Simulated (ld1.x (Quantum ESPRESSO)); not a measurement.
iodine: TM pseudisation with PBEsol, scalar-relativistic reference atom.

- Element: I
- Generator: ld1.x (Quantum ESPRESSO) 7.5
- Type: norm-conserving Troullier–Martins (Kleinman–Bylander form)
- Functional: PBEsol
- Relativity: scalar-relativistic
- Frozen core: [Ar] 3d10 4s2
- Valence charge: 23
- Reference configuration: 4p6 4d10 5s2 5p5
- Partial waves: 4p (bound): rc 1.00 bohr; 4d (bound): rc 0.85 bohr; 5s (bound): rc 1.85 bohr
- Local potential: the s channel
- Core correction: none

Occupied shells without a wave of their own: 5p. They enter only through the test configuration that unscreens the potential.

All-electron outer shells of the reference configuration (PBEsol, scalar-relativistic, ld1.x):

| shell | level (eV) | outermost node (bohr) | outermost maximum (bohr) |
| --- | --- | --- | --- |
| 3d | -605.91 | – | 0.23 |
| 4s | -180.33 | 0.37 | 0.68 |
| 4p | -127.38 | 0.37 | 0.72 |
| 4d | -50.21 | 0.35 | 0.78 |
| 5s | -17.45 | 0.88 | 1.70 |
| 5p | -7.10 | 0.96 | 2.02 |

(1) Estimate the cutoffs (Ry, on a coarse ladder) from which the occupation-weighted sum of valence levels, in a spherical-Bessel basis at the reference potential, stays within 10 and 1 mRy of its value at 400 Ry.

(2) What does a ghost test show?

Answers

(1) 200 Ry and over 300 Ry.

(2) No extra level below or beside the all-electron valence levels (p, d, s, f tested).

Its largest configuration-test error is +15846 meV (4p6 4d10 5s2 5p2), which is poor. 1 of 7 tests not solved or not reliable. Not counted: 4p6 4d10 5s2 5p5.3 (solver errors, printed error -5354 eV).

Timing: the calculation behind this needed 3.4 s of wall time on one thread (processor not recorded).
